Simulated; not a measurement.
Correlation energies from several functionals, in hartree. Species: Co15+ [Ne] 3s2; Ga+ [Ar] 3d10 4s2; No [Rn] 5f14 7s2; Ba [Xe] 6s2. Method: non-relativistic Kohn-Sham, exchange-only B88, spin-polarised, spherical densities, point nucleus; computed with a radial shooting solver on a logarithmic mesh with Libxc functionals. Every spin shell is full or empty, so the densities are truly spherical. Functionals are evaluated on that one density, not self-consistently.

functional     Co15+      Ga+       No       Ba
PW92         -1.2499  -2.7128  -10.971  -5.3541
VWN5         -1.2554  -2.7255  -11.013  -5.3766
PZ           -1.2503  -2.7090  -10.984  -5.3552
PBEsol      -0.58121  -1.6398  -7.3593  -3.4002
P86         -0.62765  -1.6270  -7.4025  -3.4203
revTPSS     -0.49784  -1.4571  -6.6583  -3.0472
SCAN        -0.49887  -1.4495  -6.6869  -3.0149
r2SCAN      -0.50415  -1.4590  -6.6933  -3.0341
Tao-Mo      -0.44606  -1.3650  -6.4929  -2.9078

Time and hardware: 4 timed runs behind this took 0.16 to 0.49 s of wall time each, on one thread of Arm Neoverse N1. The hosts were shared with other jobs, which can slow a run.
